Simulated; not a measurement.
Isomers of C₃H₆AlNO, relaxed with PBE0-D4/def2-TZVP; electronic energies, one conformer each and not always the lowest. Functionals use def2-TZVPP; CBS adds triple-zeta CCSD(T) − MP2 to the MP2 limit of def2-TZVPP and def2-QZVPP.

Problem. Order them by energy at frozen-core CCSD(T)/CBS, lowest first. (Best estimate.)
A. `CO[C]1=N[CH2][AlH]1`
B. `C=C1[NH][AlH][CH2]O1`
C. `[CH3][Al]([CH3])[N]=C=O`

Solution. C (0.0 kcal/mol), B (57.1 kcal/mol), A (90.8 kcal/mol).

Problem. How do B3LYP-D4, PBE-D4, MP2/CBS(def2), ωB97M-V place them (kcal/mol, against `[CH3][Al]([CH3])[N]=C=O`)? (Estimate.)

Solution. The calculation gave: 
```json
{"isomer": "`CO[C]1=N[CH2][AlH]1`", "B3LYP-D4": "94.2", "PBE-D4": "89.2", "MP2/CBS(def2)": "94.5", "ωB97M-V": "91.4"}
{"isomer": "`C=C1[NH][AlH][CH2]O1`", "B3LYP-D4": "59.2", "PBE-D4": "56.7", "MP2/CBS(def2)": "60.6", "ωB97M-V": "57.0"}
```

B3LYP here is the variant with VWN-RPA as its local correlation; programs differ in this.

Wall times of runs on species here (12 atoms): PBE-D4/def2-TZVPP single point (3 runs), 2.5 to 3.5 s each; CCSD(T)/def2-TZVPP single point (3 runs), 3.3 to 4.9 min each. They ran on 4 threads of Arm Neoverse V2 (where recorded). Some hosts were shared with other jobs. The program was a development build.
